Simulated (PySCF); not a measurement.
Trends in electronic spectra. Theory: TDDFT CAM-B3LYP/def2-SVPD, vertical, gas phase, core orbitals frozen in the response (PySCF 2.14.0, density-fitted response routines). Geometries: PBE0-D3(BJ)/def2-SVP; one conformer of each isolated species. Triplets are in the Tamm–Dancoff approximation. Atoms past krypton carry core potentials; spin–orbit coupling is left out. Ions are computed without counter-ions or solvent.

Problem. Rank by computed LUMO energy, lowest first.
A. `CCC[C@@H](C)O`
B. `S[Si](Br)(Br)Br`
C. `C1[SiH2]N[Si@@H](C1)C[SiH3]`
D. `C[Te]C`
E. `[NH3+]c1ccccc1`
F. `C[C@@H]1[SiH2]C[Si@H]1P`
G. `C[S@](=O)c1ccccc1`
H. `[O]=[W](=[O])([F])[F]`

Solution. E (-4.01 eV), H (-1.75 eV), B (-0.66 eV), G (0.11 eV), D (0.23 eV), F (0.79 eV), C (1.04 eV), A (1.18 eV).

| SMILES | LUMO (eV) | T1 (eV) | f (S1) | α (au) | first f ≥ 0.01 (nm) | S1 mainly |
| --- | --- | --- | --- | --- | --- | --- |
| [NH3+]c1ccccc1 | -4.01 | 4.11 | 0.005 | 70.8 | 175 | H→L+1 (41%) |
| [O]=[W](=[O])([F])[F] | -1.75 | 4.89 | 0.001 | 41.2 | – | H→L+1 (98%) |
| S[Si](Br)(Br)Br | -0.66 | 5.08 | 0.003 | 108.6 | 196 | H→L (84%) |
| C[S@](=O)c1ccccc1 | 0.11 | 4.01 | 0.090 | 105.3 | 235 | H→L (89%) |
| C[Te]C | 0.23 | 3.19 | 0.000 | 69.2 | 236 | H→L (89%) |
| C[C@@H]1[SiH2]C[Si@H]1P | 0.79 | 5.57 | 0.002 | 116.7 | 188 | H→L (81%) |
| [SiH3]C[Si@@H]1CC[SiH2]N1 | 1.04 | 6.03 | 0.013 | 119.5 | 195 | H→L (65%) |
| CCC[C@@H](C)O | 1.18 | 6.70 | 0.009 | 68.7 | 147 | H→L (84%) |

H and L stand for HOMO and LUMO; a dash means that no computed state gives the value.

Cost: 8 timed runs behind this (TDDFT CAM-B3LYP/def2-SVPD; inputs of 5 to 20 atoms) needed 11 s to 7.1 min of wall time each (median 2.9 min), on one thread of Intel Xeon 6975P-C (where recorded). Some hosts were shared with other jobs, which can slow a run.
